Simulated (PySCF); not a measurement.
Cards and structures have been mixed up. Pair them.

Structures:
1. `[S][V]` [quartet]
2. `O=CCO[SiH3]`
3. `CC(C)[S@](C)=O`
4. `CC#[N]->[Cu][Cl]`

Card P (geometry PBE0-D3(BJ)/def2-SVP):
- Rotational constant B (linear): 6.196 GHz
- Dipole moment (PBE0-D3(BJ)/def2-SVP): 5.68 D
- Isotropic g value (unrestricted PBE0/IGLO-III on S, def2-TZVP with a decontracted core on V, mean-field spin–orbit): 1.9741
- Point group: C∞v
- Largest isotropic hyperfine couplings (means over sets of like nuclei) (unrestricted PBE0/IGLO-III on S, def2-TZVP with a decontracted core on V, mean-field spin–orbit): 51V +430.1, 33S -2.5 MHz

Card Q (geometry PBE0-D3(BJ)/def2-SVP):
- Rotational constants A, B, C: 156.177, 0.848, 0.848 GHz
- Static isotropic polarisability (B3LYP/def2-SVPD): 73.5 au
- Lowest triplet excitation (Tamm–Dancoff) (TDA B3LYP/def2-SVPD): 4.03 eV
- 13C chemical shifts (computed TMS as zero) by class (GIAO B3LYP/pcSseg-1 (pcSseg-2 on Cu)): 112.1 (1 C), 1.0 (1 C) ppm
- Strongest line among the 15 lowest singlet transitions (TDDFT B3LYP/def2-SVPD): S6 at 4.75 eV (261 nm, f = 0.221)
- Lowest singlet excitation (TDDFT B3LYP/def2-SVPD): 4.22 eV (294 nm, f = 0.000)

Card R (geometry PBE0-D3(BJ)/def2-SVP):
* Rotational constants A, B, C: 3.908, 2.480, 1.709 GHz
* Static isotropic polarisability (B3LYP/def2-SVPD): 77.6 au
* Isotropic shieldings of nuclei other than C and H, by class (GIAO HF/pcSseg-2): 316 (1 O), 217 (1 S) ppm
* Point group: C1
* Lowest singlet excitation (TDDFT B3LYP/def2-SVPD): 5.69 eV (218 nm, f = 0.042)
* 13C chemical shifts (computed TMS as zero) by class (GIAO HF/pcSseg-2): 54.0 (1 C), 36.7 (1 C), 17.5 (1 C), 17.1 (1 C) ppm

Card S (geometry PBE0-D3(BJ)/def2-SVP):
- Rotational constants A, B, C: 25.919, 1.482, 1.439 GHz
- Dipole moment (PBE0-D3(BJ)/def2-SVP): 2.37 D

Species are written as SMILES; each is one conformer at its optimised geometry, gas phase, non-relativistic unless stated. Electronic properties by PySCF. Hyperfine couplings of like nuclei are means over topologically equivalent atoms, whose single values can differ widely in one geometry. NMR classes are plain means over equivalent atoms (diastereotopic ones count apart unless rotation or inversion swaps them), as if these changed places fast.

Problem. Which card belongs to which structure?

Solution. P = 1, Q = 4, R = 3, S = 2. What ties each card to its structure:
- 1 (card P), VS, monoisotopic mass 82.9 u, 2 heavy atoms: point group C∞v; a linear rotor with B = 6.196 GHz, the highest such constant on the cards; dipole 5.68 D; an open shell with its largest isotropic coupling to 51V.
- 2 (card S), C2H6O2Si, monoisotopic mass 90.0 u, 5 heavy atoms: an asymmetric top with C = 1.439 GHz; dipole 2.37 D.
- 3 (card R), C4H10OS, monoisotopic mass 106.0 u, 6 heavy atoms: 4 C in 4 classes; point group C1; the least shielded carbon (54.0 ppm) is an sp3 carbon bound to sulfur; an asymmetric top with C = 1.709 GHz; polarisability 77.6 au for 58 electrons.
- 4 (card Q), C2H3ClCuN, monoisotopic mass 138.9 u, 5 heavy atoms: 2 C in 2 classes; the least shielded carbon (112.1 ppm) is a carbon bonded to C and N; a prolate symmetric top with C = 0.848 GHz, the lowest such constant on the cards; polarisability 73.5 au for 68 electrons.

Timing: 9 timed runs behind this (inputs of 2 to 16 atoms) took 8.9 s to 2.4 min of wall time each (median 34 s), on one thread of Arm Neoverse V1 (where recorded). Among them: B3LYP/pcSseg-1 Cu:pcSseg-2 NMR shielding (8 atoms), 15 s; PBE0-D3(BJ)/def2-SVP geometry optimisation (4 runs, 2 to 16 atoms), 8.9 to 43 s each; HF/pcSseg-2 NMR shielding (16 atoms), 48 s; TDDFT B3LYP/def2-SVPD (2 runs, 8 to 16 atoms), 25 s to 2.4 min each. Each time covers all that its run computed. Some hosts were shared with other jobs.
